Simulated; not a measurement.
The nuclear charge of the astatine ion At2+ is varied continuously with 83 electrons held in [Hg] 6p3. All-electron calculation, scalar-relativistic Kohn-Sham, LDA (Slater exchange, Perdew-Wang correlation), spin-polarised, spherical densities, finite nucleus; open shells are filled with parallel spins first (spin-orbit coupling, left out, can overturn this in heavy ions); Fermi nuclear charge, rms radius 5.5391 fm. Program: a radial shooting solver on a logarithmic mesh with Libxc functionals. By the Hellmann-Feynman theorem dE/dZ = E(electron-nucleus)/Z, the electronic potential at the nucleus (averaged over a nucleus of fixed radius). The scalar-relativistic energy here is not variational (the density holds large components alone), so the two differ by a part that grows with Z.

Z     E (hartree)  E(electron-nucleus)/Z (hartree)  HOMO  e(HOMO) (eV)  <r> HOMO (bohr)
84    -22173.5084                         -660.216    6p       -13.870            2.600
84.2  -22307.1729                         -662.711    6p       -15.800            2.540
84.4  -22441.3497                         -665.209    6p       -17.793            2.485
84.6  -22576.0397                         -667.712    6p       -19.845            2.433
84.8  -22711.2440                         -670.219    6p       -21.955            2.385
85    -22846.9634                         -672.730    6p       -24.122            2.340
85.2  -22983.1989                         -675.246    6p       -26.344            2.298
85.4  -23119.9516                         -677.766    6p       -28.619            2.258
85.6  -23257.2225                         -680.291    6p       -30.946            2.221
85.8  -23395.0125                         -682.821    6p       -33.325            2.185
86    -23533.3229                         -685.355    6p       -35.754            2.151

The central difference of E at Z = 85 is -679.887 hartree, to compare with the third column; the second derivative is -12.9 hartree.

Run times: 11 timed runs behind this needed 0.17 to 0.18 s of wall time each (median 0.18 s), on one thread (processor not recorded).
